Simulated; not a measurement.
Ionisation ladder of polonium, from Po I to Po IX. Each ion is in the ground configuration listed by NIST, and IE = E(next ion) - E(this ion). Calculated with a radial shooting solver on a logarithmic mesh with Libxc functionals: Dirac Kohn-Sham, LDA (Slater exchange, Perdew-Wang correlation), spin-unpolarised, spherical densities, finite nucleus; open shells fill j = l - 1/2 first; Fermi nuclear charge, rms radius 5.5628 fm.

| species | configuration | E (hartree) | IE, Delta-SCF (eV) | IE, NIST (eV) | kind | error (eV) |
|---|---|---|---|---|---|---|
| Po I | [Hg] 6p4 | -22228.6729 | 8.413 | 8.418 | exp. | -0.005 |
| Po II | [Hg] 6p3 | -22228.3637 | 15.998 | 19 | semi-emp. | -3.302 |
| Po III | [Hg] 6p2 | -22227.7758 | 27.968 | 27 | semi-emp. | +0.668 |
| Po IV | [Hg] 6p1 | -22226.7480 | 37.767 | 36 | theory | +1.767 |
| Po V | [Hg] | -22225.3601 | 60.154 | 57 | theory | +3.154 |
| Po VI | [Xe] 4f14 5d10 6s1 | -22223.1495 | 72.066 | 69 | theory | +2.966 |
| Po VII | [Xe] 4f14 5d10 | -22220.5011 | 109.09 | 108 | theory | +1.1 |
| Po VIII | [Xe] 4f14 5d9 | -22216.4922 | 127.93 | 125 | theory | +2.9 |
| Po IX | [Xe] 4f14 5d8 | -22211.7909 | 147.42 | 146 | theory | +1.3 |

Reference values: NIST Atomic Spectra Database (exp. = measured, semi-emp. = semi-empirical, theory = theoretical value adopted there). Errors are taken from the NIST values before rounding. The ionisation energy per charge of the ion left behind rises most, in proportion, at Po VII ([Xe] 4f14 5d10), from 12.011 to 15.584 eV. Against the entries that are not theoretical the mean signed error is -4.9 % and the largest -17.1 %. Spin polarisation and multiplet splitting are left out, so open shells lie too high by an amount that depends on their filling.

Beside tabulated values, note that spin-unpolarised runs miss the spin-polarisation part of the exchange energy of open shells.

Timing: 10 timed runs behind this took 0.12 to 2.5 s of wall time each (median 0.12 s), on one thread (processor not recorded).
